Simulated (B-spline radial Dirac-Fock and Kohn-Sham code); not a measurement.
**Two-hole binding energies of Es³⁷⁺**

System: the Es³⁷⁺ ion, [Kr] 4d10 4f14 5s2.

Calculated with a radial B-spline solver, using relaxed Dirac-Fock hole states (ΔSCF) with Breit and QED corrections and a finite nucleus. U is the two-hole binding energy less the two single-hole energies, the effective repulsion of the holes after relaxation. Each two-hole energy is an average over J within one jj subconfiguration.

```
          holes  E(a) (eV)  E(b) (eV)  E(ab) (eV)  U (eV)
   1s⁻¹ 2p1/2⁻¹   139681.2    27135.5    167591.8   775.1
   1s⁻¹ 2p3/2⁻¹   139681.2    21648.8    161862.8   532.8
   1s⁻¹ 3p3/2⁻¹   139681.2     6497.6    146380.4   201.6
   1s⁻¹ 3d3/2⁻¹   139681.2     5854.8    145733.4   197.4
           2s⁻²    28059.7    28059.7     56525.9   406.4
        2p1/2⁻²    27135.5    27135.5           ?       ?
2p1/2⁻¹ 2p3/2⁻¹    27135.5    21648.8     49200.1   415.8
   2s⁻¹ 3p1/2⁻¹    28059.7     7801.7     36059.0   197.6
   2s⁻¹ 3d3/2⁻¹    28059.7     5854.8     34105.9   191.3
2p1/2⁻¹ 3p3/2⁻¹    27135.5     6497.6     33813.3   180.2
2p1/2⁻¹ 3d5/2⁻¹    27135.5     5604.6     32925.5   185.4
2p3/2⁻¹ 3d3/2⁻¹    21648.8     5854.8     27696.1   192.4
2p3/2⁻¹ 3d5/2⁻¹    21648.8     5604.6     27432.0   178.6
        3p1/2⁻²     7801.7     7801.7     15759.0   155.7
```

Q: Give the missing two-hole energy and U.

A: E(ab) = 54807.4 eV and U = 536.4 eV.
